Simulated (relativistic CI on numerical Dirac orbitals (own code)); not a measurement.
## Radial parameters of Mc54+

Calculated at this level of theory: Dirac-Coulomb-Breit CI, KLI orbitals optimised for each configuration, QED by a radiative potential, unscaled Slater integrals (own radial code, finite nucleus).

Slater integrals F^k, G^k are unscaled and averaged over j, outside the closed core [Kr]; ζ comes from projecting the Hamiltonian with its Breit term on Σ l·s of the shell.

- 4d10 4f14 5p: ζ(5p) = 1.8071e+06 cm⁻¹; <r>(5p) = 0.4351, <r^2>(5p) = 0.2133 (bohr units).
- 4d10 4f14 5d: ζ(5d) = 179710 cm⁻¹; <r>(5d) = 0.4648, <r^2>(5d) = 0.244 (bohr units).
- 4d10 4f13 5s2: ζ(4f) = 100490 cm⁻¹; <r>(4f) = 0.2311, <r^2>(4f) = 0.06087 (bohr units).

Averages of the first 10 configurations, taken without configuration mixing, which lowers the lowest level and can move excited configurations by several eV; other configurations of the list can lie among them:

```
   Configuration  Parity  States  Average energy above the lowest level (eV)
    4d10 4f14 5s    even       2                                         0.2
    4d10 4f14 5p     odd       6                                       344.8
    4d10 4f14 5d    even      10                                       671.1
   4d10 4f13 5s2     odd      14                                       443.3
    4d10 4f14 5f     odd      14                                       921.0
    4d10 4f14 5g    even      18                                      1137.3
4d10 4f12 5s 5p2    even    2730                                      1585.4
 4d10 4f13 5s 5p    even     168                                       783.4
   4d10 4f13 5p2     odd     210                                      1133.8
4d10 4f12 5s2 5p     odd     546                                      1239.5
```

Run time: the run behind this needed 3 s (wall time) on one thread (processor not recorded).
